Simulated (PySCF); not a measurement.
From one molecule to another.

First species: C₃H₈ClNOSi.
SMILES: `CC(=O)N[SiH2]CCl`

Second species: Butadiene monoxide, C4H6O.
SMILES with atom numbers: `[CH2:1]=[CH:2][C@@H:3]1[CH2:4][O:5]1` (hydrogens: H6, H7 on C1; H8 on C2; H9 on C3; H10, H11 on C4)

Levels: PBE0/def2-SVPD for dipole moment, HOMO energy, LUMO energy, HOMO–LUMO gap, static isotropic polarisability and electronic spatial extent ⟨r²⟩ about the centre of nuclear charge; TDDFT PBE0/def2-SVPD for lowest singlet excitation; TDA PBE0/def2-SVPD for lowest triplet excitation (Tamm–Dancoff); GFN2-xTB for rotational constant A and rotational constant C. Geometries: GFN2-xTB. All species are isolated and taken at one optimised geometry, non-relativistic unless stated. Electronic properties by PySCF.

The conformers computed, where there is a choice (atom-mapped SMILES and torsion angles):
- `[CH3:1][C:2](=[O:3])[NH:4][SiH2:5][CH2:6][Cl:7]`: C1–C2–N4–Si5 178°, C2–N4–Si5–C6 180°, N4–Si5–C6–Cl7 58°
- `[CH2:1]=[CH:2][C@@H:3]1[CH2:4][O:5]1`: C1–C2–C3–C4 -142°

Which of the two has the higher HOMO–LUMO gap, and by how much?

The first: 7.88 eV against 7.37 eV, a difference of 0.51 eV.

Which of the two has the higher rotational constant A, and by how much?

The second: 17.976 GHz against 3.623 GHz, a difference of 14.353 GHz.

Which of the two has the higher HOMO energy, and by how much?

The second: -7.50 eV against -7.80 eV, a difference of 0.30 eV.

Which of the two has the higher S1 energy, and by how much?

The second: 6.59 eV against 5.82 eV, a difference of 0.77 eV.

Which has the higher static isotropic polarisability?

The first: 86.3 au against 52.0 au, a difference of 34.3 au.

Which has the higher ⟨r²⟩?

The first: 1483 bohr² against 440 bohr², a difference of 1043 bohr².

Which of the two has the higher T1 energy, and by how much?

The first: 5.33 eV against 4.28 eV, a difference of 1.05 eV.

Which of the two has the higher LUMO energy, and by how much?

The first: 0.08 eV against -0.13 eV, a difference of 0.21 eV.

On the first: No computed singlet falls in the visible range (750 to 380 nm, 1.65 to 3.26 eV); S1 lies 2.56 eV above its blue end. In atomic units the dipole is 1.05 e·bohr (1 au = 2.5417 D).

On the second: The vertical singlet–triplet gap S1 − T1 is 2.31 eV (TDDFT singlet less Tamm–Dancoff triplet; S1: HOMO−1→LUMO, weight 0.75; T1: HOMO→LUMO, weight 0.88). The dipole equals about 5.9 × 10⁻³⁰ C·m (1 D = 3.33564 × 10⁻³⁰ C·m).

Cost: of two timed runs behind this (TDDFT PBE0/def2-SVPD; inputs of 11 to 15 atoms), the shorter took 31 s of wall time and the longer 34 s, on one thread of Arm Neoverse V2 (where recorded). Some hosts were shared with other jobs.
